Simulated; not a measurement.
Reactions of GeH12Si4, SMILES `[SiH3][SiH2][SiH2][SiH2][GeH3]`.

Calculated with an electronic-structure code (gas phase, PBE0-D4/def2-TZVP geometries, no zero-point term in ΔE). CBS: MP2 limit from def2 TZ/QZ plus the TZ coupled-cluster correction, frozen cores. This one scheme is used for every species. Elements past krypton have def2 core potentials. For Ge, I, Sb, Sn outer-core shells are correlated without core-valence functions, which leaves a few kJ/mol of doubt a bond. Scalar relativity is left out up to krypton. Each species was taken in one conformer, which may not be the lowest.

```json
{"reaction": "`[SiH3][SiH2][SiH2][SiH2][GeH3]` + `CC(O)=S` → `CC(=S)[O][GeH3]` + `[SiH3][SiH2][SiH2][SiH3]`", "CCSD/CBS(def2) (kJ/mol)": "29", "CCSD(T)/CBS(def2) (kJ/mol)": "30"}
{"reaction": "`[SiH3][SiH2][SiH2][SiH2][GeH3]` + `[NH2][GeH3]` → `[SiH3][SiH2][NH][GeH3]` + `[SiH3][SiH2][GeH3]`", "CCSD/CBS(def2) (kJ/mol)": "-37", "CCSD(T)/CBS(def2) (kJ/mol)": "-33"}
{"reaction": "`[SiH3][SiH2][SiH2][SiH2][GeH3]` + `[OH][SnH3]` → `[SiH3][O][SnH3]` + `[SiH3][SiH2][SiH2][GeH3]`", "CCSD/CBS(def2) (kJ/mol)": "-100", "CCSD(T)/CBS(def2) (kJ/mol)": "-95"}
{"reaction": "`[SiH3][SiH2][SiH2][SiH2][GeH3]` + `[SiH3][SiH2][SiH3]` → `[SiH3][SiH2][SiH2][SiH2][SiH2][SiH3]` + `[SiH3][GeH3]`", "CCSD/CBS(def2) (kJ/mol)": "-1", "CCSD(T)/CBS(def2) (kJ/mol)": "-2"}
{"reaction": "`[SiH3][SiH2][SiH2][SiH2][GeH3]` + `[NH2][SbH][OH]` → `[OH][SbH][NH][SiH3]` + `[SiH3][SiH2][SiH2][GeH3]`", "CCSD/CBS(def2) (kJ/mol)": "-54", "CCSD(T)/CBS(def2) (kJ/mol)": "-52"}
{"reaction": "`[SiH3][SiH2][SiH2][SiH2][GeH3]` + `CF` → `FC[SiH2][SiH3]` + `[SiH3][SiH2][GeH3]`", "CCSD/CBS(def2) (kJ/mol)": "39", "CCSD(T)/CBS(def2) (kJ/mol)": "42"}
{"reaction": "`[SiH3][SiH2][SiH2][SiH2][GeH3]` + `[OH][Al]([SH])[SH]` → `[SiH3][O][Al]([SH])[SH]` + `[SiH3][SiH2][SiH2][GeH3]`", "CCSD/CBS(def2) (kJ/mol)": "-105", "CCSD(T)/CBS(def2) (kJ/mol)": "-99"}
{"reaction": "`[SiH3][SiH2][SiH2][SiH2][GeH3]` + CH₃OH → `CO[SiH2][GeH3]` + `[SiH3][SiH2][SiH3]`", "CCSD/CBS(def2) (kJ/mol)": "-67", "CCSD(T)/CBS(def2) (kJ/mol)": "-63"}
{"reaction": "`[SiH3][SiH2][SiH2][SiH2][GeH3]` + HI → `[GeH3][I]` + `[SiH3][SiH2][SiH2][SiH3]`", "CCSD/CBS(def2) (kJ/mol)": "-59", "CCSD(T)/CBS(def2) (kJ/mol)": "-56"}
{"reaction": "`[SiH3][SiH2][SiH2][SiH2][GeH3]` + NH₃ → `N[SiH2][GeH3]` + `[SiH3][SiH2][SiH3]`", "CCSD/CBS(def2) (kJ/mol)": "-23", "CCSD(T)/CBS(def2) (kJ/mol)": "-18"}
```

Largest T1 diagnostic: 0.017, for `CC(O)=S`.

Wall times of runs on species here (2 to 20 atoms): PBE0-D4/def2-TZVP relaxation (25 runs), 2 s to 2.3 min each on 2 to 8 threads, plus one NVIDIA H100 GPU for 2 of the runs; PBE0-D4/def2-TZVP vibrational analysis (21 runs), 3.6 s to 4.2 min each on 2 to 8 threads. They ran on various AMD EPYC, Arm Neoverse and Intel Xeon processors (where recorded). Some hosts and some GPUs were shared, so the times are rough. The program was a development build.
